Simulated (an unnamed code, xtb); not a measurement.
## C5H4Cl2O: 10 structures ranked

10 gas-phase structures of C5H4Cl2O, from a drawn sample of its isomers (lower ones may exist). Each was relaxed with GFN2-xTB; where two conformers were screened, the lower at r2SCAN-D4/def2-SVP is listed:

A. `C=C/C(Cl)=C/C(=O)Cl`, a singlet
B. `ClC1=COC=C[C@@H]1Cl`, a singlet
C. `O=C/C=C(Cl)\C=C/Cl`, a singlet
D. `O=C1CC=C1C(Cl)Cl`, a singlet
E. `O=C1C[C@]2(Cl)[C@H]1[C@@H]2Cl`, a singlet
F. `C=C1O/C(=C/Cl)[C@@H]1Cl`, a singlet
G. `O=C1C=C(C(Cl)Cl)C1`, a singlet
H. `ClC1=COC(Cl)=CC1`, a singlet
I. `O=C1C=C[C@@H]1C(Cl)Cl`, a singlet
J. `C=CC(=O)C=C(Cl)Cl`, a singlet

Question: Which do you expect lowest at r2SCAN-D4/def2-SVP, and how would the others follow?

Answer: Calculated order at r2SCAN-D4/def2-SVP: A (0.0), B (5.3), H (8.8), C (13.8), J (16.1), I (19.0), E (20.3), D (20.5), G (21.6), F (34.8) kcal/mol. Less than 1 kcal/mol parts E and D, so the order within that pair means little.

Energies above the lowest of each column, in kcal/mol; the last columns are at B3LYP/def2-SVP geometries and were run for some of them only (a dash: not run or not comparable):

```tsv
structure	GFN2-xTB	HF/STO-3G	r2SCAN-D4/def2-SVP	B3LYP/def2-SVP	CCSD(T)/def2-SVP + ΔMP2/def2-TZVPP
A	14.8	31.7	0.0	0.0	0.0
B	0.4	0.0	5.3	7.1	4.1
H	0.0	0.5	8.8	10.0	6.9
C	25.7	46.2	13.8	12.6	–
J	28.0	45.2	16.1	14.7	–
I	29.4	26.1	19.0	–	–
E	19.1	17.6	20.3	–	–
D	27.1	23.4	20.5	–	–
G	27.6	25.0	21.6	–	–
F	27.4	28.9	34.8	–	–
```

CCSD(T)/def2-SVP + ΔMP2/def2-TZVPP puts A lowest of those it was run on; GFN2-xTB picks H, HF/STO-3G picks B. Some further structures that were screened fall inside this span and aren't listed. Flexible structures stand in one conformer each, not always the lowest. Frequencies (GFN2-xTB) were run for A, B, H alone. ΔMP2 is the change of the MP2 energy from the smaller to the larger basis.

Over these structures GFN2-xTB departs from r2SCAN-D4/def2-SVP by 7.6 kcal/mol on average once a common shift is removed. The r2SCAN-D4/def2-SVP energy: about 0.94 s on a shared host (unnamed code, xtb 6.7.1).

Hardware for the timed runs behind this: 4 threads of Intel Xeon 6975P-C (Granite Rapids). The machines were shared, and the unnamed code was a development build.
